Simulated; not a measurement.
Reaction (formal exchange of groups at the Si–N bond): `N[Si@@H]1C[Si@H]1[SiH3]` + CH₄ → `C[Si@H]1C[Si@@H]1[SiH3]` + NH₃

Program: an electronic-structure code. Geometries: PBE0-D4/def2-TZVP. ΔE: electronic, gas phase. CBS: MP2 limit from def2 TZ/QZ plus the TZ coupled-cluster correction, frozen cores. This one scheme is used for every species. DFT in def2-TZVPP. B3LYP here is the variant with VWN-RPA as its local correlation; programs differ in this. Each species was taken in one conformer, which may not be the lowest.

CCSD(T)/CBS gives +94.3 kJ/mol.

Another level gave +76.2 kJ/mol. Which?
A. PBE-D4/def2-TZVPP
B. r2SCAN/def2-TZVPP
C. PBE0-D4/def2-TZVPP
D. B3LYP-D4/def2-TZVPP

A. PBE-D4 76.2, PBE0-D4 85.4, r2SCAN 93.4, B3LYP-D4 99.9 kJ/mol.

Largest T1 diagnostic among the species: 0.014.

The D4 term adds −9.5 kJ/mol with B3LYP and −5.0 kJ/mol with PBE0; it sums over pairs of atoms, weighted by their polarisabilities, and B3LYP, whose exchange is more repulsive, gets the larger term. In def2-TZVPP, CCSD(T) changes the Hartree–Fock value by −52.4 kJ/mol (the triples alone add −8.8 kJ/mol) and MP2 changes it by −54.0 kJ/mol. From PBE to PBE0 (25 % exact exchange), in def2-TZVPP and without D4, ΔE moves by +8.4 kJ/mol.

CCSD(T)/CBS has its own doubt, a few kJ/mol and more with outer-core shells, so smaller differences from it don't rank the levels.

Wall-clock times of runs on species here: PBE0-D4/def2-TZVP relaxation (4 runs), 0.85 to 49 s each. They ran on 2 to 4 threads of AMD EPYC 7R13 or Arm Neoverse V1 (where recorded), plus one NVIDIA H100 GPU for one of the runs. Some shared hosts and GPUs; development build.
